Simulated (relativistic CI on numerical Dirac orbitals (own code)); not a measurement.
## One change at a time: Hs XXXI

Base calculation: Dirac-Coulomb-Breit CI, orbitals from a KLI potential per configuration, QED by a radiative potential, unscaled Slater integrals.

Configuration list (outside the closed core [Kr] 4d10 4f14): 5s²5p⁶5d¹⁰, 5s²5p⁶5d⁹5f, 5s²5p⁶5d⁹6s, 5s²5p⁶5d⁹5g, 5s²5p⁵5d¹⁰5f, 5s²5p⁶5d⁹6p, 5s²5p⁵5d¹⁰5g, 5s5p⁶5d¹⁰5f, 5s²5p⁶5d⁹6d, 5s²5p⁵5d¹⁰6s, 5s²5p⁶5d⁹7s, 5s²5p⁶5d⁹6f, 5s5p⁶5d¹⁰5g, 5s²5p⁵5d¹⁰6p, 5s²5p⁶5d⁹7p, 5s²5p⁶5d⁹6g, 5s²5p⁶5d⁹7d, 5p⁶5d¹⁰5f², 5p⁶5d⁹5f³, 5p⁶5d⁹5f²6s, 5p⁶5d⁹5f²5g, 5p⁵5d¹⁰5f³, 5p⁶5d⁹5f²6p, 5p⁵5d¹⁰5f²5g. Double excitations out of closed p, d and f shells are left out; levels of such configurations are missing from the list, as are those of other unlisted configurations, and high levels can miss mixing partners. These lack a partner that the ground configuration has and come out too high: 5s²5p⁶5d⁹6d, 5s²5p⁵5d¹⁰6s, 5s²5p⁶5d⁹7s, 5s²5p⁶5d⁹6f, 5s²5p⁵5d¹⁰6p.

Variants: (1) only the first 3 configurations. Shifts of the energy above 5s²5p⁶5d¹⁰ ¹S0, in cm⁻¹, for the lowest level and the first level of each name with at least 55 % of one term (blank where a level changes its place among those of its configuration and J or its character, or is not in the variant):

```tsv
Level	Base	Δ(1)
5s²5p⁶5d¹⁰ ¹S0	0	0
5s²5p⁶5d⁹5f ³P°0	1438563	-1167
5s²5p⁶5d⁹5f ³P°1	1457886	-1104
5s²5p⁶5d⁹5f ³H°5	1482810	+590
5s²5p⁶5d⁹5f ³F°3	1503393	-417
5s²5p⁶5d⁹5f ³H°6	1525158	+1102
5s²5p⁶5d⁹5f ³F°4	1556385	-344
5s²5p⁶5d⁹5f ³G°5	1567957	-559
5s²5p⁶5d⁹5f ³D°1	1616724	-692
5s²5p⁶5d⁹6s ³D3	1641919	+318
5s²5p⁶5d⁹6s ¹D2	1652807	+973
5s²5p⁶5d⁹5f ³H°4	1709581	+181
5s²5p⁶5d⁹5f ³G°3	1754837	-807
5s²5p⁶5d⁹6s ³D1	1876275	+437
```

At this charge energies of transitions that change n are usually good to better than 1 %, and those within a shell (Δn = 0) to a few per cent.

Ionisation energy from the two ground configurations alone: base 983.572 eV. The NIST ASD value (theoretical) is 984 eV.

LS names give the leading component of a level, which can be under half, so a name can repeat, a term be missing and a line seem to break the LS rules.

Run times: of two timed runs behind this, the shorter took 0.18 s of wall time and the longer 3.2 s, on one thread of AMD EPYC 9R45 (Zen 5) or Intel Xeon 6975P-C (Granite Rapids). The hosts were shared with other jobs.
